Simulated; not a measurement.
Values are calculated unless marked as measured or tabulated.
All-electron atom: Hf18+ in [Ar] 3d10 4s2 4p5 4d10 4f9 (not the ground configuration).

Level of theory: Dirac Kohn-Sham, PBE, spin-unpolarised, spherical densities, point nucleus; open shells are shared between the two j in proportion to 2j + 1 (a radial shooting solver on a logarithmic mesh with Libxc functionals).

Energy parts (hartree):
total: -14963.5262
kinetic: 16752.3587
electron-nucleus: -36360.1935
Hartree: 4936.6600
exchange-correlation: -292.3514

Orbitals (lengths in bohr, moments of r in powers of bohr; r(max) is where P^2 peaks):
orbital     occ.  eigenvalue (hartree)       <r^4>   r(max)
1s1/2          2             -2413.261   6.618e-07  0.01190
2s1/2          2             -426.3909   0.0001001  0.06824
2p1/2          2             -407.9946  0.00006063  0.05090
2p3/2          4             -364.1665  0.00008635  0.05753
3s1/2          2             -110.0073    0.003712   0.1923
3p1/2          2             -101.8583    0.003292   0.1803
3p3/2          4             -92.44785    0.004275   0.1939
3d3/2          4             -78.67226    0.002928   0.1523
3d5/2          6             -76.61886    0.003171   0.1561
4s1/2          2             -34.80569     0.08115   0.4343
4p1/2    1.66667             -31.43315     0.08719   0.4340
4p3/2    3.33333             -29.15520      0.1102   0.4614
4d3/2          4             -23.57888      0.1290   0.4564
4d5/2          6             -23.13989      0.1380   0.4648
4f5/2    3.85714             -16.10920      0.1837   0.4201
4f7/2    5.14286             -16.01607      0.1889   0.4237

The highest occupied level is 4f7/2 at -435.82 eV. Summed over all electrons, <r^2> = 8.550 bohr^2, which gives a Langevin (diamagnetic) susceptibility term of -6.77 x 10^-6 cm^3/mol.

The calculation behind this took 0.24 s on one thread (processor not recorded).
